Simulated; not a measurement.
Reactions of C$_{2}$H$_{7}$MgN (`C[CH2][Mg][NH2]`).

Isolated molecules relaxed with PBE0-D4/def2-TZVP; ΔE leaves out vibrations. CBS: MP2 limit from def2 TZ/QZ plus the TZ coupled-cluster correction, frozen cores. This one scheme is used for every species. For Br, Mg outer-core shells are correlated without core-valence functions, which leaves a few kJ/mol of doubt a bond. Scalar relativity is left out up to krypton. Each species was taken in one conformer, which may not be the lowest.

Problem. Order these by ΔE at CCSD(T)/CBS, lowest first. (Best estimate.)
A. `C[CH2][Mg][NH2]` → `[NH2][MgH]` + ethylene
B. `C[CH2][Mg][NH2]` + `F[Si]S` → `[NH2][Mg][F]` + `CC[Si]S`
C. `C[CH2][Mg][NH2]` + CH₃OH → `C[CH2][Mg][O]C` + NH₃
D. `C[CH2][Mg][NH2]` + HBr → `C[CH2][Mg][Br]` + NH₃
E. `C[CH2][Mg][NH2]` + H₂O → `[NH2][Mg][OH]` + ethane
F. `C[CH2][Mg][NH2]` + `BO` → `BOCC` + `[NH2][MgH]`
G. `C[CH2][Mg][NH2]` + H₂ → `[CH3][Mg][NH2]` + CH₄

Solution. D (-159.9 kJ/mol), E (-149.3 kJ/mol), G (-92.2 kJ/mol), C (-67.9 kJ/mol), B (-40.3 kJ/mol), F (+46.1 kJ/mol), A (+116.1 kJ/mol).

Largest T1 diagnostic: 0.015, for `F[Si]S`.

Wall-clock times of runs on species here (2 to 13 atoms): PBE0-D4/def2-TZVP relaxation (19 runs), 0.15 to 46 s each; PBE0-D4/def2-TZVP vibrational analysis (19 runs), 0.15 s to 6.8 min each. They ran on 2 to 4 threads of various AMD EPYC, Arm Neoverse and Intel Xeon processors (where recorded). Some hosts were shared, and the program was a development build.
